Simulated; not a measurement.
The gradient vanishes at this geometry of BF2(OH).

```xyz
5

B      0.2682     0.2592     0.0975
F      1.5424     0.4565     0.4282
F     -0.5468     1.3240     0.0389
O     -0.1604    -1.0020    -0.1674
H     -1.1035    -1.0377    -0.3974
```
Charge 0, spin multiplicity 1.

A frequency calculation with PBE/def2-TZVP, restricted follows. What does it show?

Minimum. Harmonic wavenumbers (cm⁻¹): 427, 459, 532, 658, 856, 976, 1387, 1448, 3743.
